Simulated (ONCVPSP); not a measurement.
**Scattering properties, ONCV potential for As (Z = 33)**

arsenic (As), optimised norm-conserving Vanderbilt (ONCV), made with ONCVPSP 4.0.1 (PBEsol, scalar-relativistic). Core [Ar] 3d10, reference 4s2 4p3. Waves: 4s: rc 1.40 bohr, ncon 4, nbas 7, qcut 3.9 1/bohr, 2 projectors, debl 1.6 Ha; 4p: rc 1.95 bohr, ncon 4, nbas 9, qcut 3.9 1/bohr, 2 projectors, debl 1.1 Ha; d scattering state at 0.24 Ha: rc 1.50 bohr, ncon 4, nbas 7, qcut 5.8 1/bohr, 1 projector. Local part: polynomial inside 0.95 bohr (lpopt 2, dvloc0 0 Ha). Core correction: none.

The phase is arctan(r·R′/R) of the radial function R(r), unwrapped; energies in Ha, scanned from -2 to 5 Ha. A pole is an energy at which the radial function vanishes at the test radius. The pseudo phase is shifted by a multiple of π to meet the all-electron one at the reference energy, and phase errors are pseudo minus all-electron; the curves can meet again beyond the range given. Levels narrower than the energy grid can be missing from the lists of poles.

Q: For each channel, where are the poles, and over which energies does the pseudopotential scatter like the atom?

A:

| channel | radius (bohr) | reference energy (Ha) | poles, all-electron | poles, pseudo | unbroken range about the reference energy with phases within 0.05 rad | phase error 1 Ha above the reference energy (rad) |
| --- | --- | --- | --- | --- | --- | --- |
| s | 1.42 | -0.53 | 4.47 | 2.60 | below 2.5 | -0.000 |
| p | 1.98 | -0.19 | 1.56 | 1.56 | below 3.3 | -0.000 |
| d | 1.52 | 0.24 | -1.31 | 2.72 | -0.4 to 0.6 | -0.630 |

Note: no bound ghost flagged; GHOST(+) flagged for s at 74.7 eV.

Phases in the s channel:

```tsv
E (Ha)	all-electron	pseudo
-1.98	0.751	0.746
-1.80	0.664	0.659
-1.62	0.559	0.556
-1.44	0.434	0.431
-1.26	0.287	0.285
-1.08	0.119	0.118
-0.90	-0.063	-0.063
-0.72	-0.249	-0.249
-0.54	-0.426	-0.426
-0.36	-0.587	-0.587
-0.18	-0.726	-0.726
0.00	-0.843	-0.843
0.18	-0.940	-0.941
0.36	-1.022	-1.022
0.54	-1.091	-1.091
0.72	-1.148	-1.148
0.90	-1.197	-1.197
1.08	-1.240	-1.240
1.26	-1.276	-1.276
1.44	-1.308	-1.309
1.62	-1.337	-1.337
1.80	-1.362	-1.363
1.98	-1.385	-1.388
2.16	-1.405	-1.411
2.34	-1.424	-1.437
2.52	-1.441	-1.480
2.70	-1.457	-4.444
2.88	-1.472	-4.573
3.06	-1.485	-4.599
3.24	-1.498	-4.616
3.42	-1.510	-4.630
3.60	-1.522	-4.642
3.78	-1.532	-4.653
3.96	-1.543	-4.663
4.14	-1.553	-4.672
4.32	-1.563	-4.681
4.50	-1.572	-4.689
4.68	-1.582	-4.697
4.86	-1.591	-4.705
```

The ONCVPSP run behind this took 2.6 s of wall time on one thread (processor not recorded).
